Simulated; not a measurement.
`C#C[Si](N)(O)S` and `N[Si](O)(S)S` differ in one atom or group.

PBE0-D4/def2-TZVP geometries, multiplicity 1. Each molecule was computed in one conformer, which needn't be the lowest.

| property | `C#C[Si](N)(O)S` |
| --- | --- |
| size of the dipole moment (ωB97M-V/def2-TZVPP) / D | 1.50 |
| HOMO–LUMO gap (B3LYP/def2-TZVPP) / eV | 6.77 |
| LUMO energy (PBE/def2-TZVPP) / eV | -1.10 |
| HOMO energy (PBE/def2-TZVPP) / eV | -6.16 |
| HOMO–LUMO gap (PBE/def2-TZVPP) / eV | 5.05 |
| HOMO energy (ωB97M-V/def2-TZVPP) / eV | -9.62 |

Problem. Give the same properties after the change, and the shifts. (An estimate is asked.)

Solution. The calculation gave: 
```tsv
property	`N[Si](O)(S)S`	shift
size of the dipole moment (ωB97M-V/def2-TZVPP) / D	1.93	0.43
HOMO–LUMO gap (B3LYP/def2-TZVPP) / eV	7.05	0.28
LUMO energy (PBE/def2-TZVPP) / eV	-0.54	0.56
HOMO energy (PBE/def2-TZVPP) / eV	-5.98	0.18
HOMO–LUMO gap (PBE/def2-TZVPP) / eV	5.43	0.38
HOMO energy (ωB97M-V/def2-TZVPP) / eV	-9.48	0.14
```

With PBE0 the HOMO rises by 0.14 eV and the LUMO rises by 0.53 eV, so the gap widens by about 0.39 eV. PBE moves the HOMO by 0.18 eV and ωB97M-V by 0.14 eV. The zero-point energy changes by -23.8 kJ/mol with -3 modes. Dipoles are sizes alone; their direction can turn.

Positive LUMOs are unbound, so they and the gaps depend on the basis.

B3LYP here is the variant with VWN-RPA as its local correlation; programs differ in this.

Wall times of runs on species here (10 to 11 atoms): PBE0-D4/def2-TZVPP single point (2 runs), 3.7 to 4.3 s each; B97M-V/def2-TZVPP single point (2 runs), 9.5 to 13 s each; wB97M-V/def2-TZVPP single point (2 runs), 13 to 16 s each; PBE0-D4/def2-TZVP relaxation (2 runs), 53 to 56 s each; PBE0-D4/def2-TZVP vibrational analysis (2 runs), 2.4 to 3.8 min each. They ran on 4 threads of Arm Neoverse V1. The hosts were shared with other jobs. The program was a development build.
